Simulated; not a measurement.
Species: BeF₂, charge 0, triplet. This triplet is an excited state, 7.2 eV above the singlet at CCSD(T)/def2-QZVPP. BeF2 (parent SMILES [F][Be][F], triplet).
B3LYP-D3(BJ)/def2-TZVP minimum from the program:
```
Be
F 1 1.5339
F 1 1.5339 2 80.08
```
Charge 0, spin multiplicity 3.

Total energies in def2-TZVPP, 16 correlated electrons, 3 frozen orbitals. Radicals and triplets start from unrestricted determinants; spin-orbit coupling is neglected. Cores are frozen in correlated methods. No relativity. The UHF reference of BeF2 (parent SMILES [F][Be][F], triplet) is spin-contaminated (<S^2> up to 0.03 over the pure value in the sets run). The determinant of BeF2 (parent SMILES [F][Be][F], triplet) is a saddle point of the SCF energy; a lower one exists at HF, but its CCSD energy is higher. The spin was set to a triplet, and the state used is the lowest triplet found at CCSD, not at HF.

| method | program | energy (Eh) | minus CCSDT(Q) (mEh) |
|---|---|---|---|
| HF | unnamed code | -213.52424 | 545.26 |
| MP2 | unnamed code | -214.04190 | 27.59 |
| CCSD | unnamed code | -214.05123 | 18.26 |
| CCSD(T) | unnamed code | -214.06728 | 2.21 |
| CCSDT(Q) | unnamed code | -214.06949 | 0.00 |

Rough core times of the program's runs on a shared machine: CCSD(T) 2 min, CCSDT(Q) 50 min.
